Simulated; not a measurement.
Input (B3LYP-D3(BJ)/def2-TZVP):

Input:
```yaml
crystal:
  periodic: [false, false, false]
  atoms:
    - {symbol: Ga, position_ang: [-0.49701971, -0.45493974, -0.72799179]}
    - {symbol: F, position_ang: [0.48295818, 0.38627509, 0.71665799]}
basis:
  gaussian:
    orbitals: def2-TZVP
hamiltonian:
  xc: b3lyp
  dispersion: d3bj
magnetization: {spin_polarized: true, initial_magnetization: 2}
relax: {f_tol: 0.002, max_steps: 150}
```

Output:

```
Functional definition: B3LYP
integrals: 0.02 GiB planned
559 factors; their error is unknown
mean field: 0.26 GiB planned
mean field evaluation 1: about -55091.4826 eV, gradient 3.1e1 eV
mean field evaluation 2: about -55038.4806 eV, gradient 1.2e2 eV
mean field evaluation 4: about -55094.4124 eV, gradient 8.6e0 eV
mean field evaluation 8: about -55094.7487 eV, gradient 7.6e-2 eV
mean field evaluation 16: about -55094.7487 eV, gradient 2.0e-5 eV
mean field -55094.74873246 eV, -2024.6946713558 hartree, gradient 2.0e-5 eV, S^2 2.004455; 1 other end points of the search recorded, 0 dependent functions left out
the calculation of the forces begins
reference -55094.74890400 eV, -2024.6946776599 hartree; 21, 19 occupied and 58, 60 virtual orbitals, 559 factors
relax step   1: F+E_penalty+E_count = -55094.77375079 eV  Δ(F+E_penalty+E_count) = +0.000e0 eV  max|allowed force component| = 1.464e0 eV/Å  Δτ_max = 0.0000 Å  (47 SCF iters, accepted)
these checks for a lower state are left out or cut short: starts, cluster_reference, orbital_swaps, neighbouring_geometries, increment
integrals: 0.02 GiB planned
559 factors; their error is unknown
mean field: 0.26 GiB planned
mean field evaluation 32: about -55094.8737 eV, gradient 2.3e-5 eV
mean field -55094.87365023 eV, -2024.6992619992 hartree, gradient 2.3e-5 eV, S^2 2.003273; 0 other end points of the search recorded, 0 dependent functions left out
the calculation of the forces begins
reference -55094.87382258 eV, -2024.6992683332 hartree; 21, 19 occupied and 58, 60 virtual orbitals, 559 factors
relax step   2: F+E_penalty+E_count = -55094.89869198 eV  Δ(F+E_penalty+E_count) = -1.249e-1 eV  max|allowed force component| = 9.590e-1 eV/Å  Δτ_max = 0.0376 Å  (33 SCF iters, accepted)
these checks for a lower state are left out or cut short: starts, cluster_reference, orbital_swaps, neighbouring_geometries, increment
integrals: 0.02 GiB planned
559 factors; their error is unknown
mean field: 0.27 GiB planned
mean field -55094.91080006 eV, -2024.7006272304 hartree, gradient 8.5e-6 eV, S^2 2.002121; 0 other end points of the search recorded, 0 dependent functions left out
the calculation of the forces begins
reference -55094.91097137 eV, -2024.7006335260 hartree; 21, 19 occupied and 58, 60 virtual orbitals, 559 factors
relax step   3: F+E_penalty+E_count = -55094.93589067 eV  Δ(F+E_penalty+E_count) = -3.720e-2 eV  max|allowed force component| = 7.235e-1 eV/Å  Δτ_max = 0.0616 Å  (33 SCF iters, accepted)
these checks for a lower state are left out or cut short: starts, cluster_reference, orbital_swaps, neighbouring_geometries, increment
integrals: 0.02 GiB planned
559 factors; their error is unknown
mean field: 0.27 GiB planned
mean field -55094.93037205 eV, -2024.7013464876 hartree, gradient 2.0e-5 eV, S^2 2.002434; 0 other end points of the search recorded, 0 dependent functions left out
the calculation of the forces begins
reference -55094.93054386 eV, -2024.7013528016 hartree; 21, 19 occupied and 58, 60 virtual orbitals, 559 factors
relax step   4: F+E_penalty+E_count = -55094.95544555 eV  Δ(F+E_penalty+E_count) = -1.955e-2 eV  max|allowed force component| = 1.656e-2 eV/Å  Δτ_max = 0.0216 Å  (31 SCF iters, accepted)
these checks for a lower state are left out or cut short: starts, cluster_reference, orbital_swaps, neighbouring_geometries, increment
integrals: 0.02 GiB planned
559 factors; their error is unknown
mean field: 0.26 GiB planned
mean field -55094.93038379 eV, -2024.7013469193 hartree, gradient 3.1e-5 eV, S^2 2.002426; 0 other end points of the search recorded, 0 dependent functions left out
the calculation of the forces begins
reference -55094.93055559 eV, -2024.7013532328 hartree; 21, 19 occupied and 58, 60 virtual orbitals, 559 factors
relax step   5: F+E_penalty+E_count = -55094.95545771 eV  Δ(F+E_penalty+E_count) = -1.216e-5 eV  max|allowed force component| = 9.186e-4 eV/Å  Δτ_max = 0.0005 Å  (22 SCF iters, accepted)
integrals: 0.02 GiB planned
559 factors; their error is unknown
mean field: 0.26 GiB planned
mean field evaluation 64: about -55094.9304 eV, gradient 8.1e-2 eV
mean field -55094.93038379 eV, -2024.7013469193 hartree, gradient 3.1e-5 eV, S^2 2.002426; 2 other end points of the search recorded, 0 dependent functions left out
the calculation of the forces begins
reference -55094.93055559 eV, -2024.7013532328 hartree; 21, 19 occupied and 58, 60 virtual orbitals, 559 factors
Total energy: -55094.95562951 eV, -2024.7022746823 hartree
Atom 0 at    -0.457490    -0.421007    -0.669718 Å, force     0.000623     0.000535     0.000919 eV/Å
Atom 1 at     0.443428     0.352342     0.658384 Å, force    -0.000623    -0.000535    -0.000919 eV/Å
Dipole moment:    -0.230118    -0.197533    -0.339232 e Å
```

This is an excited triplet: at this geometry the singlet lies 3.72 eV lower at CCSD(T)/CBS(aug-cc-pVTZ,aug-cc-pVQZ).
